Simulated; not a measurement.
Species: As II. Configuration: [Ar] 3d10 4s2 4p2 (the NIST ground configuration).

Method: scalar-relativistic Kohn-Sham, LDA (Slater exchange, VWN5 correlation), spin-polarised, spherical densities, finite nucleus; open shells are filled with parallel spins first; Fermi nuclear charge, rms radius 4.0968 fm; computed with a radial shooting solver on a logarithmic mesh with Libxc functionals.

Energy parts (eV):
total: -61428.029
kinetic: 62587.542
electron-nucleus: -147849.825
Hartree: 26019.038
exchange-correlation: -2184.784

Orbitals (lengths in bohr, moments of r in powers of bohr; <r^-3> diverges for s and p1/2; r(max) is where P^2 peaks):
orbital  occ.  eigenvalue (eV)   r(max)  <r^-3>       <r^4>
1s up       1        -11708.43  0.02978       -  0.00002009
1s down     1        -11708.32  0.02978       -  0.00002008
2s up       1        -1494.041   0.1703       -    0.004095
2s down     1        -1493.985   0.1703       -    0.004095
2p up       3        -1312.722   0.1363    1105    0.002983
2p down     3        -1312.634   0.1363    1105    0.002983
3s up       1        -199.2409   0.5222       -      0.2766
3s down     1        -199.1117   0.5222       -      0.2757
3p up       3        -143.1692   0.5210   153.6      0.3493
3p down     3        -143.0171   0.5210   153.8      0.3470
3d up       5         -50.6702   0.4752   16.93      0.8031
3d down     5         -50.4288   0.4749   17.02      0.7730
4s up       1         -24.2328    1.592       -       25.40
4s down     1         -22.6190    1.579       -       25.90
4p up       2         -14.1589    1.892   10.68       60.90
4p down     0         -12.5654    1.889   10.50       68.66

The highest occupied level is 4p up at -14.159 eV. The density falls to 0.001 e/bohr^3 at r = 3.93 bohr. The electron density at the nucleus is 3.582e+04 e/bohr^3 (large components only). Spin moment in Bohr magnetons: 2.

Time and hardware: the calculation behind this needed 0.23 s on one thread (processor not recorded).
